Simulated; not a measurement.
Reactions of `C[SiH2][S][Ti]([Cl])([Cl])[Cl]`.

Isolated molecules relaxed with PBE0-D4/def2-TZVP; ΔE leaves out vibrations. CCSD(T)/CBS adds triple-zeta CCSD(T) − MP2 to the extrapolated MP2 energy (def2 sets, frozen cores). This one scheme is used for every species. DFT in def2-TZVPP. For Br, Ga, Se, Ti outer-core shells are correlated without core-valence functions, which leaves a few kJ/mol of doubt a bond. Scalar relativity is left out up to krypton. Each species was taken in one conformer, which may not be the lowest.

```tsv
reaction	ωB97M-V (kJ/mol)
`C[SiH2][S][Ti]([Cl])([Cl])[Cl]` + `CNC` → `C[SiH2]N(C)C` + `[SH][Ti]([Cl])([Cl])[Cl]`	31
`C[SiH2][S][Ti]([Cl])([Cl])[Cl]` + `[BH2][AlH][OH]` → `[BH2][AlH][O][SiH2]C` + `[SH][Ti]([Cl])([Cl])[Cl]`	-34
`C[SiH2][S][Ti]([Cl])([Cl])[Cl]` + `C=C(O)F` → `C=C(F)O[SiH2]C` + `[SH][Ti]([Cl])([Cl])[Cl]`	-15
`C[SiH2][S][Ti]([Cl])([Cl])[Cl]` + `CC[Se]C` → `C[Se][Ti]([Cl])([Cl])[Cl]` + `CCS[SiH2]C`	19
`C[SiH2][S][Ti]([Cl])([Cl])[Cl]` + `S[SiH2][GaH2]` → `C[SiH2]S[SiH2][GaH2]` + `[SH][Ti]([Cl])([Cl])[Cl]`	8
`C[SiH2][S][Ti]([Cl])([Cl])[Cl]` + NH₃ → `C[SiH2]N` + `[SH][Ti]([Cl])([Cl])[Cl]`	33
`C[SiH2][S][Ti]([Cl])([Cl])[Cl]` + `BBr` → `[Cl][Ti]([Cl])([Cl])[Br]` + `BS[SiH2]C`	-41
`C[SiH2][S][Ti]([Cl])([Cl])[Cl]` + `CBN` → `CBN[SiH2]C` + `[SH][Ti]([Cl])([Cl])[Cl]`	37
```

(1) Give the CCSD(T)/CBS values in the same order. (An estimate is asked.)

Largest T1 diagnostic: 0.026, for `[SH][Ti]([Cl])([Cl])[Cl]`, so its coupled-cluster energy is less sure.

## Answers

(1) The program gave: 38, -28, -9, 17, 11, 41, -36, 41 kJ/mol.

Wall times of runs on species here (4 to 16 atoms): PBE0-D4/def2-TZVPP single point (20 runs), 0.46 to 12 s each on 2 to 4 threads, plus one NVIDIA H100 GPU for 6 of the runs; PBE0-D4/def2-TZVP vibrational analysis (17 runs), 7.5 s to 3.7 min each on 2 to 4 threads, plus one NVIDIA H100 GPU for 4 of the runs. They ran on various AMD EPYC, Arm Neoverse and Intel Xeon processors (where recorded). Some hosts and some GPUs were shared, so the times are rough. The program was a development build.
